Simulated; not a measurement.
All-electron atom: Th I in [Rn] 6d2 7s2. Calculated with a radial shooting solver on a logarithmic mesh with Libxc functionals: Dirac Kohn-Sham, XLYP, spin-unpolarised, spherical densities, point nucleus; open shells are shared between the two j in proportion to 2j + 1.

Radial electron density D(r) = 4 pi r^2 rho(r):

```
   r/bohr * D(r) (the largest magnitude, 173, reaches the edge; | marks zero)
 0.001246 |        *
 0.001715 |            *
 0.002362 |                  *
 0.003253 |                         *
  0.00448 |                                 *
 0.006169 |                                       *
 0.008496 |                                           *
   0.0117 |                                          *
  0.01611 |                                      *
  0.02219 |                                       *
  0.03056 |                                               *
  0.04208 |                                                      *
  0.05795 |                                                 *
   0.0798 |                                           *
    0.109 |                                                   *
   0.1501 |                                              *
   0.2068 |                               *
   0.2847 |                                    *
   0.3921 |                            *
     0.54 |             *
   0.7436 |          *
    1.024 |     *
     1.41 |  *
    1.942 | *
    2.675 |*
    3.683 *
    5.072 *
    6.985 *
    9.619 *
    13.25 *
```

D(r) has 4 maxima, at r = 0.00920, 0.0434, 0.121, 0.301 bohr, and minima at 0.0186, 0.0767, 0.215 bohr, inside which lie 2.06, 10.92, 30.06 electrons.

Timing: the run behind this needed 0.18 s (wall time) on one thread (processor not recorded).
